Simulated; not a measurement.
Values are calculated unless marked as measured or tabulated.
Kinetic energies: the exact non-interacting value of the Kohn-Sham orbitals and orbital-free approximations, as 100 (|E| - |E exact|)/|E exact|, negative where the magnitude is too small. Species: Ra [Rn] 7s2; Eu [Xe] 4f7 6s2; Lr+ [Rn] 5f14 7s2. Level of theory: non-relativistic Kohn-Sham, exchange-only LDA, spin-polarised, spherical densities, point nucleus (a radial shooting solver on a logarithmic mesh with Libxc functionals). Every spin shell is full or empty, so the densities are truly spherical. Functionals are evaluated on that one density, not self-consistently.

functional            Ra       Eu      Lr+
exact (hartree)  23079.5  10413.8  33540.2
Thomas-Fermi       -4.46    -5.02    -4.24
TF + vW           +29.80   +33.45   +28.24
TF + vW/9          -0.66    -0.74    -0.63
LC94               +0.04    -0.02    +0.04
revAPBEK           +0.19    +0.18    +0.17
Perdew 92          -0.65    -0.74    -0.63
Pearson            -0.80    -0.93    -0.76
PG1               +11.95   +13.64   +11.25
Ernzerhof          -0.46    -0.50    -0.45

Cost: 3 timed runs behind this took 0.36 to 0.48 s of wall time each, on one thread (processor not recorded).
